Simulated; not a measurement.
Ru4+, 40 electrons, occupied as [Ar] 3d10 4s1.75 4p6 4d4 5d0.25 (fractional occupations, a model configuration). Method: Dirac Kohn-Sham, PBE, spin-unpolarised, spherical densities, finite nucleus; open shells are shared between the two j in proportion to 2j + 1; Fermi nuclear charge, rms radius 4.4809 fm; computed with a radial shooting solver on a logarithmic mesh with Libxc functionals.

Normalised radial functions P(r) = r R(r) (large component), r in bohr:

r           4s1/2    4d5/2
0.002365   0.0844   0.0000
0.003672   0.1203   0.0000
0.005656   0.1645   0.0001
0.008781   0.2131   0.0005
0.01363    0.2483   0.0016
0.021      0.2358   0.0052
0.03261    0.1252   0.0164
0.05023   -0.1050   0.0469
0.07799   -0.3658   0.1210
0.1211    -0.3552   0.2605
0.1865     0.1399   0.4244
0.2896     0.6379   0.4443
0.4461     0.1769   0.1009
0.6927    -0.9056  -0.5333
1.076     -1.0779  -0.9281
1.657     -0.4249  -0.7246
2.572     -0.0512  -0.2718
3.994     -0.0012  -0.0376
6.153     0.0000  -0.0012
9.553     0.0000  0.0000

4s1/2: eigenvalue -129.65 eV, 3 radial nodes at r = 0.0422, 0.170, 0.480 bohr, <r> = 1.00 bohr, 90 % of the charge inside 1.45 bohr. 4d5/2: eigenvalue -53.791 eV, 1 radial node at r = 0.482 bohr, <r> = 1.36 bohr, 90 % of the charge inside 2.07 bohr.

The run behind this took 0.2 s (wall time) on one thread (processor not recorded).
